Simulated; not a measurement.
A geometry optimisation was started from the structure below. CdCl2 (intended: SMILES [Cl][Cd][Cl]), positions of Cd1 and Cl3 exchanged.

```xyz
3

Cd    -1.6536    -0.0702     0.9637
Cl     1.1111     0.5096    -1.4749
Cl     0.5425    -0.4395     0.5113
```
Charge 0, spin multiplicity 1.

Where does a relaxation with PBE/def2-TZVP with def2 ECPs, restricted take it?

After 9 energy evaluations the energy has fallen by 1.13 eV and it keeps the bonding that the shown geometry already has, which is not the intended one. The end point (C∞v): minimum.

Final geometry:
```xyz
3

Cd    -1.8559    -0.3541     1.5742
Cl     1.7493     0.3338    -1.4838
Cl     0.1066     0.0203    -0.0903
```

Another start of this set ends 2.52 eV lower at this level (the intended structure, SMILES [Cl][Cd][Cl]; D∞h). Bonds are judged by distance (1.2 times the sum of covalent radii, 1.32 for bridging hydrogen, 1.5 where pieces are held stiffly; atoms across a flat four-ring of two O, N, S or halogen bridges, and doubly bridged s-block atoms, are not joined).
